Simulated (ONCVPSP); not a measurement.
## Building the ONCV potential for Ir (Z = 77) (PBEsol, scalar-relativistic).

```json
{"Element": "iridium (Ir)", "Generator": "ONCVPSP 4.0.1", "Type": "optimised norm-conserving Vanderbilt (ONCV)", "Functional": "PBEsol", "Relativity": "scalar-relativistic", "Frozen core": "[Xe] 4f14", "Valence charge": "9", "Reference configuration": "5d7 6s0.5 (charge +1.5)", "Partial waves": "6s: rc 2.00 bohr, ncon 4, nbas 7, qcut 4.1 1/bohr, 2 projectors, debl 0.7 Ha; p scattering state at 0.44 Ha: rc 1.70 bohr, ncon 4, nbas 8, qcut 5.2 1/bohr, 1 projector; 5d: rc 1.40 bohr, ncon 4, nbas 7, qcut 7.5 1/bohr, 2 projectors, debl 3.5 Ha", "Local potential": "polynomial inside 1.30 bohr (lpopt 5, dvloc0 0 Ha)", "Core correction": "none"}
```

All-electron outer shells of the reference configuration (PBEsol, scalar-relativistic, ld1.x):

| shell | level (eV) | outermost node (bohr) | outermost maximum (bohr) |
| --- | --- | --- | --- |
| 5p | -67.65 | 0.54 | 1.01 |
| 5d | -19.81 | 0.59 | 1.29 |
| 6s | -17.48 | 1.17 | 2.30 |

Question: Does the generator finish with these settings?

Answer: No. ONCVPSP 4.0.1 stopped with "ERROR pspot: first pseudo wave function has node, program will stop": the optimised pseudo-wave of the first projector has a node, so the radial equation cannot be inverted for a potential. It happened in the s channel.

The ONCVPSP run behind this lasted 0.29 s of wall time on one thread (processor not recorded).
